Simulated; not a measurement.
The numbers below are computed, except where a source is named.
Ne+, 9 electrons, occupied as [He] 2s1.5 2p5.5 (fractional occupations, a model configuration).

Code: a radial shooting solver on a logarithmic mesh with Libxc functionals. Model: scalar-relativistic Kohn-Sham, PBE, spin-polarised, spherical densities, finite nucleus; open shells are filled with parallel spins first; Fermi nuclear charge, rms radius 3.0055 fm.

Energy parts (eV):
total: -3476.986
kinetic: 3476.953
electron-nucleus: -8233.201
Hartree: 1600.503
exchange-correlation: -321.241

Orbitals (lengths in bohr, moments of r in powers of bohr):
[
 {"orbital": "1s up", "occ.": "1", "eigenvalue (eV)": "-853.8115", "<r^4>": "0.002957"},
 {"orbital": "1s down", "occ.": "1", "eigenvalue (eV)": "-852.8490", "<r^4>": "0.002949"},
 {"orbital": "2s up", "occ.": "1", "eigenvalue (eV)": "-56.7568", "<r^4>": "1.545"},
 {"orbital": "2s down", "occ.": "0.5", "eigenvalue (eV)": "-54.5983", "<r^4>": "1.626"},
 {"orbital": "2p up", "occ.": "3", "eigenvalue (eV)": "-33.2910", "<r^4>": "2.383"},
 {"orbital": "2p down", "occ.": "2.5", "eigenvalue (eV)": "-31.2637", "<r^4>": "2.640"}
]

The highest occupied level is 2p down at -31.264 eV. The density falls to 0.001 e/bohr^3 at r = 2.65 bohr. The spin density at the nucleus is 9.488 e/bohr^3 (1s -0.008, 2s 9.496). Summed over all electrons, <r^2> = 6.989 bohr^2, which gives a Langevin (diamagnetic) susceptibility term of -5.54 x 10^-6 cm^3/mol. Spin moment in Bohr magnetons: 1. The electron density at the nucleus is 641.9 e/bohr^3 (large components only).

Run on one thread of a shared host, so times are rough (Arm Neoverse V2): 0.08 s of CPU time, 0.08 s wall, 18 iterations on 2189 mesh points.
